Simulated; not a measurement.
Reactions of AlFGeH6Si, SMILES `F[SiH]([AlH2])[GeH3]`.

Gas-phase electronic energies from the program, PBE0-D4/def2-TZVP geometries. CBS: MP2 limit from def2 TZ/QZ plus the TZ coupled-cluster correction, frozen cores. This one scheme is used for every species. DFT in def2-TZVPP. B3LYP here is the variant with VWN-RPA as its local correlation; programs differ in this. For Ge outer-core shells are correlated without core-valence functions, which leaves a few kJ/mol of doubt a bond. Scalar relativity is left out up to krypton. Each species was taken in one conformer, which may not be the lowest.

```json
{"reaction": "`F[SiH]([AlH2])[GeH3]` + H–F → `F[SiH](F)[AlH2]` + GeH₄", "MP2/CBS(def2) (eV)": "-1.32", "ωB97M-V (eV)": "-1.39", "B3LYP-D4 (eV)": "-1.35", "PBE-D4 (eV)": "-1.13"}
{"reaction": "`F[SiH]([AlH2])[GeH3]` + H₂O → `O[SiH](F)[AlH2]` + GeH₄", "MP2/CBS(def2) (eV)": "-0.94", "ωB97M-V (eV)": "-0.98", "B3LYP-D4 (eV)": "-0.94", "PBE-D4 (eV)": "-0.74"}
{"reaction": "`F[SiH]([AlH2])[GeH3]` + `N[SiH2][GeH3]` → `[AlH2][NH][SiH2][GeH3]` + `F[SiH2][GeH3]`", "MP2/CBS(def2) (eV)": "-1.27", "ωB97M-V (eV)": "-1.20", "B3LYP-D4 (eV)": "-1.15", "PBE-D4 (eV)": "-0.97"}
{"reaction": "`F[SiH]([AlH2])[GeH3]` + H₂S → `F[SiH](S)[GeH3]` + `[AlH3]`", "MP2/CBS(def2) (eV)": "-0.83", "ωB97M-V (eV)": "-0.77", "B3LYP-D4 (eV)": "-0.69", "PBE-D4 (eV)": "-0.60"}
{"reaction": "`F[SiH]([AlH2])[GeH3]` + HCl → `F[SiH](Cl)[GeH3]` + `[AlH3]`", "MP2/CBS(def2) (eV)": "-1.19", "ωB97M-V (eV)": "-1.16", "B3LYP-D4 (eV)": "-1.07", "PBE-D4 (eV)": "-0.91"}
{"reaction": "`F[SiH]([AlH2])[GeH3]` + `CF` → `FC[SiH](F)[AlH2]` + GeH₄", "MP2/CBS(def2) (eV)": "0.40", "ωB97M-V (eV)": "0.33", "B3LYP-D4 (eV)": "0.39", "PBE-D4 (eV)": "0.43"}
{"reaction": "`F[SiH]([AlH2])[GeH3]` → `[AlH2][GeH3]` + `F[SiH]`", "MP2/CBS(def2) (eV)": "2.01", "ωB97M-V (eV)": "1.76", "B3LYP-D4 (eV)": "1.85", "PBE-D4 (eV)": "2.01"}
{"reaction": "`F[SiH]([AlH2])[GeH3]` + `OC[SiH](F)F` → `F[SiH](F)C[O][AlH2]` + `F[SiH2][GeH3]`", "MP2/CBS(def2) (eV)": "-1.60", "ωB97M-V (eV)": "-1.54", "B3LYP-D4 (eV)": "-1.52", "PBE-D4 (eV)": "-1.26"}
{"reaction": "`F[SiH]([AlH2])[GeH3]` + H₂ → `F[SiH2][GeH3]` + `[AlH3]`", "MP2/CBS(def2) (eV)": "-0.20", "ωB97M-V (eV)": "-0.25", "B3LYP-D4 (eV)": "-0.18", "PBE-D4 (eV)": "0.00"}
{"reaction": "`F[SiH]([AlH2])[GeH3]` + `[CH3][AlH2]` → `[CH3][AlH][GeH3]` + `F[SiH2][AlH2]`", "MP2/CBS(def2) (eV)": "-0.13", "ωB97M-V (eV)": "-0.12", "B3LYP-D4 (eV)": "-0.11", "PBE-D4 (eV)": "-0.11"}
```

Q: Give the CCSD(T)/CBS values in the same order. (An estimate is asked.)

A: The calculation gave: -1.30, -0.90, -1.17, -0.71, -1.07, 0.40, 1.89, -1.50, -0.18, -0.15 eV.

Largest T1 diagnostic: 0.015, for `F[SiH]`.

Wall times of runs on species here (2 to 12 atoms): PBE-D4/def2-TZVPP single point (24 runs), 0.1 to 6.6 s each; PBE0-D4/def2-TZVPP single point (24 runs), 0.05 to 7.5 s each; B97M-V/def2-TZVPP single point (21 runs), 0.15 to 15 s each; wB97M-V/def2-TZVPP single point (24 runs), 0.15 to 22 s each; CCSD(T)/def2-TZVPP single point (24 runs), 0.1 s to 5.3 min each; PBE0-D4/def2-TZVP vibrational analysis (21 runs), 0.15 s to 3.3 min each. They ran on 2 to 4 threads of various Arm Neoverse and Intel Xeon processors (where recorded). Some hosts were shared, so the times are rough. The program was a development build.
